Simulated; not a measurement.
Reactions of C3H9NSi (`CC=C[SiH2]N`).

Computed with an electronic-structure code on PBE0-D4/def2-TZVP structures; ΔE is electronic, products minus reactants. CCSD(T)/CBS adds triple-zeta CCSD(T) − MP2 to the extrapolated MP2 energy (def2 sets, frozen cores). This one scheme is used for every species. Double bonds are as drawn, so ΔE can hold a change between cis and trans. DFT in def2-TZVPP. B3LYP here is the variant with VWN-RPA as its local correlation; programs differ in this. Each species was taken in one conformer, which may not be the lowest.

```csv
reaction,CCSD/CBS(def2) (kcal/mol),B3LYP-D4 (kcal/mol),CCSD(T)/CBS(def2) (kcal/mol)
`C/C=C/[SiH2]N` + H₂ → `C=C[SiH2]N` + CH₄,-13.2,-12.9,-12.4
`C/C=C/[SiH2]N` → `CC([SiH3])C=N`,26.6,25.2,25.9
`C/C=C/[SiH2]N` + `FBF` → `N[SiH2]B(F)F` + propene,9.4,8.8,9.5
`C/C=C/[SiH2]N` → `CC(=N)C[SiH3]`,19.6,17.9,19.0
`C/C=C/[SiH2]N` + CH₄ → `C/C=C/[SiH2]C` + NH₃,13.4,13.8,13.1
`C/C=C/[SiH2]N` → `C=NC[SiH2]C`,24.9,22.4,24.3
`C/C=C/[SiH2]N` + `CCF` → `N[SiH2]CCF` + propene,3.4,3.8,3.4
`C/C=C/[SiH2]N` + SiH₄ → `N[SiH2]/C=C/[SiH3]` + CH₄,-7.3,-7.8,-7.6
`C/C=C/[SiH2]N` + `[NH2][AlH2]` → `C/C=C\[NH][AlH2]` + `N[SiH3]`,13.8,11.4,13.6
`C/C=C/[SiH2]N` + `F[B](F)[AlH2]` → `N[SiH2]B(F)F` + `C/C=[CH]/[AlH2]`,-1.3,-2.0,-1.5
```

Largest T1 diagnostic: 0.014, for `F[B](F)[AlH2]`.

Wall-clock times of runs on species here (2 to 15 atoms): PBE0-D4/def2-TZVPP single point (21 runs), 0.05 to 6.5 s each; CCSD(T)/def2-TZVPP single point (21 runs), 0.1 s to 14 min each. They ran on 2 to 4 threads of various AMD EPYC, Arm Neoverse and Intel Xeon processors (where recorded). Some hosts were shared, and the program was a development build.
